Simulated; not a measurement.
Neutral darmstadtium, 110 electrons, occupied as [Rn] 5f14 6d9 7s1 (a chosen configuration; the ground configuration is not known). Method: Dirac Kohn-Sham, B86b exchange with PBE correlation, spin-unpolarised, spherical densities, finite nucleus; open shells fill j = l - 1/2 first; Fermi nuclear charge, rms radius 6.05 fm (estimated from 0.836 A^(1/3) + 0.57 fm); computed with a radial shooting solver on a logarithmic mesh with Libxc functionals.

Normalised radial functions P(r) = r R(r) (large component), r in bohr:

r,6p1/2,5f7/2
0.0008552,0.0348,0.0000
0.001371,0.0497,0.0000
0.00218,0.0711,0.0000
0.003496,0.1034,0.0000
0.005604,0.1493,0.0000
0.008913,0.2052,0.0003
0.01429,0.2493,0.0016
0.02273,0.2151,0.0078
0.03644,0.0114,0.0352
0.05841,-0.2902,0.1328
0.0929,-0.2268,0.3721
0.1489,0.3624,0.6837
0.2388,0.1768,0.5217
0.3798,-0.6584,-0.4745
0.6088,0.2662,-1.2627
0.9683,1.1828,-0.9100
1.552,0.5736,-0.2853
2.489,0.0762,-0.0380
3.958,0.0023,-0.0018
6.346,0.0000,0.0000

6p1/2: eigenvalue -81.644 eV, 4 radial nodes at r = 0.0371, 0.113, 0.260, 0.562 bohr, <r> = 1.05 bohr, 90 % of the charge inside 1.50 bohr. 5f7/2: eigenvalue -52.403 eV, 1 radial node at r = 0.314 bohr, <r> = 0.764 bohr, 90 % of the charge inside 1.16 bohr.

Cost: the run behind this took 0.24 s of wall time on one thread (processor not recorded).
